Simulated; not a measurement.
Values are calculated unless marked as measured or tabulated.
Dispersion coefficients C6 (hartree bohr^6) between ground-configuration atoms and ions, from the Casimir-Polder integral (3/pi) of alpha_A(iw) alpha_B(iw). Code: a radial shooting solver on a logarithmic mesh with Libxc functionals. Model: scalar-relativistic Kohn-Sham, LDA (Slater exchange, VWN5 correlation), spin-unpolarised, spherical densities, finite nucleus; Fermi nuclear charge, rms radius of each element as measured or else 0.836 A^(1/3) + 0.57 fm. Response by self-consistent Sternheimer equations with the Hartree and adiabatic LDA kernel, the relativistic mass of each level held fixed and spin-orbit coupling left out. For heavy and open-shell atoms this level of theory can miss by tens of per cent.

\begin{tabular}{lrrrrrrr}
C6 & Ta+ & Tm & Si2+ & Sb & Pb2+ & As3+ & Md+ \\ \hline
Ta+ & 343.7 &  &  &  &  &  &  \\
Tm & 739.2 & 1778 &  &  &  &  &  \\
Si2+ & 112.8 & 234.2 & 37.71 &  &  &  &  \\
Sb & 439.0 & 947.2 & 144.7 & 562.6 &  &  &  \\
Pb2+ & 164.3 & 312.9 & 55.06 & 207.2 & 89.94 &  &  \\
As3+ & 79.72 & 154.4 & 26.79 & 101.1 & 42.54 & 20.29 &  \\
Md+ & 351.0 & 759.6 & 114.4 & 447.0 & 168.4 & 81.40 & 359.9 \\
\end{tabular}

Static polarisabilities (bohr^3): Ta+ ([Xe] 4f14 5d3 6s1) 40.21, Tm ([Xe] 4f13 6s2) 129.5, Si2+ ([Ne] 3s2) 11.21, Sb ([Kr] 4d10 5s2 5p3) 50.79, Pb2+ ([Hg]) 12.95, As3+ ([Ar] 3d10 4s2) 6.521, Md+ ([Rn] 5f13 7s1) 42.95. The combination rule 2 Ca Cb / ((alpha_b/alpha_a) Ca + (alpha_a/alpha_b) Cb) gives 736.6 for Ta+-Tm, against 739.2 from the integral.

Cost: 7 timed runs behind this took 0.14 to 2.9 s of wall time each (median 0.66 s), on one thread (processor not recorded).
